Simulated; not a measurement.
[Mn(NCS)6]2- (MnC₆S₆N₆²⁻). The state is a doublet with charge -2. Geometry PBE-D4/def2-SVP; atoms count from 1.

```
atom   x (Å)   y (Å)   z (Å)
 Mn1   0.000   0.000  -0.002
  N2   0.491  -0.103   1.837
  C3   0.802  -0.165   2.986
  S4   1.224  -0.251   4.553
  N5  -0.491   0.102  -1.841
  C6  -0.803   0.165  -2.990
  S7  -1.227   0.251  -4.557
  N8  -1.832   0.174   0.496
  C9  -2.979   0.284   0.804
 S10  -4.540   0.433   1.224
 N11   1.832  -0.174  -0.500
 C12   2.979  -0.282  -0.805
 S13   4.542  -0.430  -1.222
 N14  -0.195  -1.896  -0.056
 C15  -0.316  -3.081  -0.087
 S16  -0.482  -4.697  -0.131
 N17   0.195   1.895   0.052
 C18   0.317   3.081   0.093
 S19   0.484   4.696   0.146
```

Single mean-field runs in def2-TZVP are fitted with def2-universal-jkfit. A multiply charged anion in the gas phase is held together partly by the finite basis. The charge -2 doublet is spin-contaminated (final ⟨S²⟩ up to 1.77, 0.75 for a pure state). At PBE0-D4/def2-TZVP a quartet of charge -2 lies 0.83 eV below the doublet, each at its own geometry.

Question: Estimate the Mulliken populations from the PBE0/def2-TZVP orbitals of the program.

Answer: 
| atom | charge (e) | spin (α − β) | d electrons |
| --- | --- | --- | --- |
| Mn1 | -0.56 | 1.09 | 5.40 |
| N2 | 0.07 | -0.05 | – |
| C3 | 0.05 | 0.01 | – |
| S4 | -0.35 | -0.04 | – |
| N5 | 0.07 | -0.05 | – |
| C6 | 0.05 | 0.01 | – |
| S7 | -0.35 | -0.04 | – |
| N8 | 0.05 | -0.02 | – |
| C9 | 0.05 | 0.01 | – |
| S10 | -0.36 | 0.11 | – |
| N11 | 0.05 | -0.02 | – |
| C12 | 0.05 | 0.01 | – |
| S13 | -0.36 | 0.11 | – |
| N14 | 0.07 | -0.05 | – |
| C15 | 0.05 | 0.01 | – |
| S16 | -0.35 | -0.04 | – |
| N17 | 0.07 | -0.05 | – |
| C18 | 0.05 | 0.01 | – |
| S19 | -0.35 | -0.04 | – |
Mulliken values depend strongly on the basis.

Question: Where does the spin sit?

Answer: Summed by element: Mn 1.09, N -0.23, C 0.08, S 0.07, of 1 unpaired in all. Largest on single atoms: Mn1 1.09, S10 0.11, S13 0.11.

Question: And the Mayer bond orders between heavy atoms (over 0.3)?

Answer: Mn1–N2 0.89 (1.91 Å); Mn1–N5 0.89 (1.91 Å); Mn1–N8 0.89 (1.91 Å); Mn1–N11 0.89 (1.91 Å); Mn1–N14 0.89 (1.91 Å); Mn1–N17 0.89 (1.91 Å); N2–C3 2.29 (1.19 Å); C3–S4 1.84 (1.62 Å); N5–C6 2.29 (1.19 Å); C6–S7 1.84 (1.62 Å); N8–C9 2.29 (1.19 Å); C9–S10 1.85 (1.62 Å); N11–C12 2.29 (1.19 Å); C12–S13 1.85 (1.62 Å); N14–C15 2.29 (1.19 Å); C15–S16 1.84 (1.62 Å); N17–C18 2.29 (1.19 Å); C18–S19 1.84 (1.62 Å).
